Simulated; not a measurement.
Computed with an electronic-structure code on PBE0-D4/def2-TZVP structures; ΔE is electronic, products minus reactants. CBS: MP2 limit from def2 TZ/QZ plus the TZ coupled-cluster correction, frozen cores. This one scheme is used for every species. Functionals use def2-TZVPP. For Ge outer-core shells are correlated without core-valence functions, which leaves a few kJ/mol of doubt a bond. Scalar relativity is left out up to krypton. One conformer a species, not always the lowest.

Consider the ligand exchange at a Ge–S bond: `B[S][GeH3]` + `O=CO` → `O=C[O][GeH3]` + `BS`.

CCSD(T)/CBS gives +6.7 kJ/mol.

Q: Another level gave +3.5 kJ/mol. Which?
A. B2PLYP/def2-TZVPP
B. r2SCANh-D4/def2-TZVPP
C. RPA@PBE/def2-TZVPP
D. PBE-D4/def2-TZVPP

A: A. B2PLYP 3.5, PBE-D4 14.2, r2SCANh-D4 9.0, RPA@PBE/def2-TZVPP -0.7 kJ/mol.

Q: What do rigid-rotor, harmonic-oscillator terms from PBE0-D4/def2-TZVP frequencies (298.15 K, 1 bar) make of the CCSD(T)/CBS value? (An estimate is asked.)

A: Computed: ΔZPE = -6.0 kJ/mol, ΔH = 0.0 kJ/mol, ΔS = -15 J/(mol·K), ΔG = +4.5 kJ/mol. Modes under 50 cm⁻¹ make the entropy rough.

Largest T1 diagnostic among the species: 0.016.

Leaving LDA and LC-ωPBE aside and taking each functional with its dispersion term where it has one, the values, not all of them listed here, spread over 14.0 kJ/mol, from CAM-B3LYP-D4 to HSE06-D4. In def2-TZVPP, CCSD(T) changes the Hartree–Fock value by +4.0 kJ/mol (the triples alone add +0.4 kJ/mol) and MP2 changes it by +6.8 kJ/mol. At CCSD(T), def2-SVP lies −8.8 kJ/mol from the extrapolated value and def2-TZVPP −3.1 kJ/mol.

CCSD(T)/CBS has its own doubt, a few kJ/mol and more with outer-core shells, so smaller differences from it don't rank the levels.

Wall-clock times of runs on species here (5 to 8 atoms): PBE-D4/def2-TZVPP single point (4 runs), 0.66 to 2.8 s each; CAM-B3LYP-D4/def2-TZVPP single point (4 runs), 0.75 to 4.1 s each; r2SCANh-D4/def2-TZVPP single point (4 runs), 0.95 to 7 s each; PBE0-D4/def2-TZVP vibrational analysis (4 runs), 8 s to 1.7 min each. They ran on 2 threads of various AMD EPYC, Arm Neoverse and Intel Xeon processors. The hosts were shared, and the program was a development build.
